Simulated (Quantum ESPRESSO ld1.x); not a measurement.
Values are calculated unless marked as measured or tabulated.
All-electron atom: Np29+ in [Kr] 4d10 4f14 5s2 5p2. Level of theory: scalar-relativistic Kohn-Sham, relativistic LDA (MacDonald-Vosko exchange, VWN5 correlation), spin-unpolarised, spherical densities, point nucleus (ld1.x of Quantum ESPRESSO 7.5).

Unscreened Slater integrals over Kohn-Sham orbitals (hartree). Empty in this configuration: 5d, 6s.

F0(6s,6s): 0.88680
F0(6s,5d): 1.0075
G2(6s,5d): 0.15887
F0(6s,5p): 1.0263
G1(6s,5p): 0.11198
F0(6s,5s): 1.0461
G0(6s,5s): 0.075592
F0(6s,4f): 1.1559
G3(6s,4f): 0.062530
F0(5d,5d): 1.2654
F2(5d,5d): 0.67008
F4(5d,5d): 0.46516
F0(5d,5p): 1.3092
F2(5d,5p): 0.69318
G1(5d,5p): 0.87467
G3(5d,5p): 0.55907
F0(5d,5s): 1.3535
G2(5d,5s): 0.64394
F0(5d,4f): 1.5698
F2(5d,4f): 0.48990
F4(5d,4f): 0.25234
G1(5d,4f): 0.14333
G3(5d,4f): 0.15489
G5(5d,4f): 0.13144
F0(5p,5p): 1.3606
F2(5p,5p): 0.73267
F0(5p,5s): 1.4128
G1(5p,5s): 0.94217
F0(5p,4f): 1.6577
F2(5p,4f): 0.55262
G2(5p,4f): 0.16966
G4(5p,4f): 0.15960
F0(5s,5s): 1.4753
F0(5s,4f): 1.7669
G3(5s,4f): 0.20709
F0(4f,4f): 2.6972
F2(4f,4f): 1.4051
F4(4f,4f): 0.91070
F6(4f,4f): 0.66423

Derived for the open shells (J is the average intra-shell exchange parameter used in DFT+U). 5p: J = F2/5 = 0.1465 hartree.

Timing: the run behind this took 1.3 s (wall time) on one thread (processor not recorded).
